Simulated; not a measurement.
# From Al to In: the dipole moment

One atom is swapped for its congeners: C2H7AlO `CC[O][AlH2]`; C2H7GaO `CC[O][GaH2]`; C2H7InO `CC[O][InH2]`. All are singlets with charge 0.

Shapes, held fixed at every level: PBE0-D4/def2-TZVP. Flexible molecules stand in one conformer, not always the lowest. Programs: an electronic-structure code. Values in D.

(1) How should the dipole moment change along the series?

## Answers

(1) At wB97M-V/def2-TZVPP the dipole moment rises at every step, from 0.94 to 1.54 D. Every level shows the same order. For atoms past krypton def2 sets carry core potentials with scalar relativity. Relativity is left out for Ga unless named. Magnitudes only: a dipole under 1 D may point either way.

```tsv
level	C2H7AlO	C2H7GaO	C2H7InO
PBE-D4/def2-TZVPP	0.93	1.15	1.27
r2SCAN-D4/def2-TZVPP	0.95	1.19	1.37
B3LYP-D4/def2-TZVPP	0.94	1.21	1.44
wB97M-V/def2-TZVPP	0.94	1.22	1.54
```

Run times: 12 timed runs behind this (inputs of 11 atoms) needed 2.3 to 19 s of wall time each (median 6.8 s), on 2 to 4 threads (processor not recorded). The program was a development build.
